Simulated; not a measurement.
Results of a calculation; reference values are marked as such.
Species: the neptunium ion Np50+. Configuration: [Kr] 4d6 5d1 (not the ground configuration). Code: a radial shooting solver on a logarithmic mesh with Libxc functionals. Model: Dirac Kohn-Sham, LDA (Slater exchange, Perdew-Zunger correlation), spin-unpolarised, spherical densities, finite nucleus; open shells fill j = l - 1/2 first; Fermi nuclear charge, rms radius 5.7436 fm.

Unscreened Slater integrals over Kohn-Sham orbitals (hartree). Large and small components are both included. Empty in this configuration: 4f5/2.

integral,value
"F0(5d3/2,5d3/2)",1.6513
"F2(5d3/2,5d3/2)",0.84830
"F0(5d3/2,4d5/2)",1.9881
"F2(5d3/2,4d5/2)",0.71904
"G2(5d3/2,4d5/2)",0.22019
"G4(5d3/2,4d5/2)",0.19423
"F0(5d3/2,4d3/2)",2.0002
"F2(5d3/2,4d3/2)",0.71031
"G0(5d3/2,4d3/2)",0.18263
"G2(5d3/2,4d3/2)",0.22419
"F0(5d3/2,4p3/2)",1.9765
"F2(5d3/2,4p3/2)",0.71730
"G1(5d3/2,4p3/2)",0.15610
"G3(5d3/2,4p3/2)",0.17194
"F0(5d3/2,4f5/2)",2.0273
"F2(5d3/2,4f5/2)",0.67958
"G1(5d3/2,4f5/2)",0.18313
"G3(5d3/2,4f5/2)",0.20657
"F0(4d5/2,4d5/2)",2.8936
"F2(4d5/2,4d5/2)",1.4665
"F4(4d5/2,4d5/2)",0.99924
"F0(4d5/2,4d3/2)",2.9286
"F2(4d5/2,4d3/2)",1.4797
"G2(4d5/2,4d3/2)",1.4663
"G4(4d5/2,4d3/2)",0.99964
"F0(4d5/2,4p3/2)",2.8626
"F2(4d5/2,4p3/2)",1.4531
"G1(4d5/2,4p3/2)",1.7797
"G3(4d5/2,4p3/2)",1.1468
"F0(4d5/2,4f5/2)",3.0106
"F2(4d5/2,4f5/2)",1.4825
"F4(4d5/2,4f5/2)",0.95687
"G1(4d5/2,4f5/2)",1.4206
"G3(4d5/2,4f5/2)",1.0060
"G5(4d5/2,4f5/2)",0.74712
"F0(4d3/2,4d3/2)",2.9656
"F2(4d3/2,4d3/2)",1.4965
"F0(4d3/2,4p3/2)",2.8958
"F2(4d3/2,4p3/2)",1.4618
"G1(4d3/2,4p3/2)",1.7575
"G3(4d3/2,4p3/2)",1.1372
"F0(4d3/2,4f5/2)",3.0523
"F2(4d3/2,4f5/2)",1.5132
"G1(4d3/2,4f5/2)",1.5018
"G3(4d3/2,4f5/2)",1.0538
"F0(4p3/2,4p3/2)",2.8425
"F2(4p3/2,4p3/2)",1.4670
"F0(4p3/2,4f5/2)",2.9770
"F2(4p3/2,4f5/2)",1.4708
"G2(4p3/2,4f5/2)",1.0774
"G4(4p3/2,4f5/2)",0.80986
"F0(4f5/2,4f5/2)",3.2215
"F2(4f5/2,4f5/2)",1.7406
"F4(4f5/2,4f5/2)",1.1454

The calculation behind this took 0.09 s on one thread (processor not recorded).
